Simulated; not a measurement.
The numbers below are computed, except where a source is named.
All-electron atom: Hs+ in [Rn] 5f14 6d5 7p2 (not the ground configuration).

Code: a radial shooting solver on a logarithmic mesh with Libxc functionals. Model: scalar-relativistic Kohn-Sham, PBE, spin-unpolarised, spherical densities, finite nucleus; Fermi nuclear charge, rms radius 5.97 fm (estimated from 0.836 A^(1/3) + 0.57 fm).

Energy parts (eV):
total: -1157140.90
kinetic: 1486112.79
electron-nucleus: -3041782.03
Hartree: 415829.99
exchange-correlation: -17301.65

Orbitals (lengths in bohr, moments of r in powers of bohr):
| orbital | occ. | eigenvalue (eV) | <r> | <1/r> |
|---|---|---|---|---|
| 1s | 2 | -174138.9 | 0.01051 | 170.6 |
| 2s | 2 | -34831.03 | 0.04408 | 40.31 |
| 2p | 6 | -26842.10 | 0.04359 | 29.84 |
| 3s | 2 | -9243.832 | 0.1147 | 14.50 |
| 3p | 6 | -7099.727 | 0.1231 | 11.65 |
| 3d | 10 | -5693.198 | 0.1133 | 10.56 |
| 4s | 2 | -2589.458 | 0.2449 | 6.352 |
| 4p | 6 | -1894.440 | 0.2720 | 5.268 |
| 4d | 10 | -1358.619 | 0.2808 | 4.727 |
| 4f | 14 | -845.8935 | 0.2679 | 4.376 |
| 5s | 2 | -651.9572 | 0.4875 | 2.989 |
| 5p | 6 | -423.5303 | 0.5601 | 2.477 |
| 5d | 10 | -232.3219 | 0.6368 | 2.104 |
| 6s | 2 | -118.6236 | 1.024 | 1.320 |
| 6p | 6 | -60.9315 | 1.285 | 1.015 |
| 5f | 14 | -56.9913 | 0.8003 | 1.629 |
| 6d | 5 | -17.4368 | 1.895 | 0.6752 |
| 7p | 2 | -8.9817 | 3.577 | 0.3470 |

The highest occupied level is 7p at -8.982 eV. The electron density at the nucleus is 2.821e+07 e/bohr^3 (large components only). The density falls to 0.001 e/bohr^3 at r = 4.90 bohr.

The calculation behind this took 0.21 s on one thread (processor not recorded).
